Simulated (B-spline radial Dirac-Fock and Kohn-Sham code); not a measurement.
A summary of the ionisation energies of bohrium (Z = 107) against charge, from Dirac-Fock ΔSCF + Breit + QED and from the NIST table. The largest relative steps of the computed values, from charge +5 on, come at Bh⁵⁺ (102 electrons left, 46.84 to 59.38 eV); Bh⁶⁺ (101 electrons left, 59.38 to 72.53 eV); Bh⁷⁹⁺ (28 electrons left, 7144.6 to 11087.5 eV); Bh⁹⁷⁺ (10 electrons left, 17977.7 to 38054.7 eV). The median of |NIST − computed| / NIST over the 60 ions is 1.62 %.

```csv
charge,computed (eV),NIST (eV)
0,7.17,7.7
4,46.84,49
30,982.8,969
34,1139.1,1126
61,4263.8,4216
65,4625.9,4580
69,4998.2,5080
73,5977.5,5740
77,7037.2,7040
81,11509.1,11340
85,12371.9,12610
89,14668.9,13900
93,15493.7,17000
97,38054.7,35200
101,40364.9,46100
```
